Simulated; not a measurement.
Reaction R1 → P1 + P2, each structure at its B3LYP-D3(BJ)/def2-TZVP stationary point, reached from a drawn start (curvature not checked).
R1, BrH5OSi (SMILES O.[SiH3]Br) (charge 0, multiplicity 1):
| atom | x (Å) | y (Å) | z (Å) |
|---|---|---|---|
| Si | -0.0284 | -0.0444 | 1.0201 |
| Br | 0.0765 | -0.1271 | 3.2771 |
| H | 1.3713 | -0.0236 | 0.5616 |
| H | -0.7496 | 1.1962 | 0.6961 |
| H | -0.7434 | -1.2611 | 0.6050 |
| O | -0.2334 | 0.0622 | -1.7652 |
| H | 0.1193 | 0.8656 | -2.1630 |
| H | 0.1878 | -0.6678 | -2.2318 |
P1: HBr (SMILES Br), charge 0, multiplicity 1.
P2: H4OSi (SMILES O[SiH3]), charge 0, multiplicity 1.

P less R. No zero-point or thermal terms; no spin–orbit coupling. One arrangement of each flexible species, with no search for the lowest. No counterpoise correction.

Cores are frozen in the correlated methods. In cc and def2 sets filled d and f shells under p-block atoms count as core.

The values were computed with an electronic-structure code (Gaussian basis) for Hartree–Fock, density functionals and correlated methods. Each number belongs to the level named beside it.

Total energies in hartree:

```csv
structure,PBE/def2-TZVPPD,PBE0/def2-TZVPPD,CCSD(T)/def2-QZVPPD
R1,-2941.337738,-2941.460560,-2939.942740
P1,-2574.369532,-2574.459647,-2573.270013
P2,-366.956915,-366.989834,-366.663757
```

Question: Work out the reaction energy at each level in kJ/mol (1 hartree = 2625.49964 kJ/mol), and say how far PBE/def2-TZVPPD lies from CCSD(T)/def2-QZVPPD.

Answer: 
- PBE/def2-TZVPPD: (-2574.369532) + (-366.956915) − (-2941.337738) = 0.011291 hartree = 29.6 kJ/mol
- PBE0/def2-TZVPPD: (-2574.459647) + (-366.989834) − (-2941.460560) = 0.011079 hartree = 29.1 kJ/mol
- CCSD(T)/def2-QZVPPD: (-2573.270013) + (-366.663757) − (-2939.942740) = 0.008970 hartree = 23.6 kJ/mol
PBE/def2-TZVPPD less CCSD(T)/def2-QZVPPD: 6.0 kJ/mol. CCSD(T)/def2-QZVPPD is the level counted from, the highest shown, and no exact or measured value.

The program is an electronic-structure code.
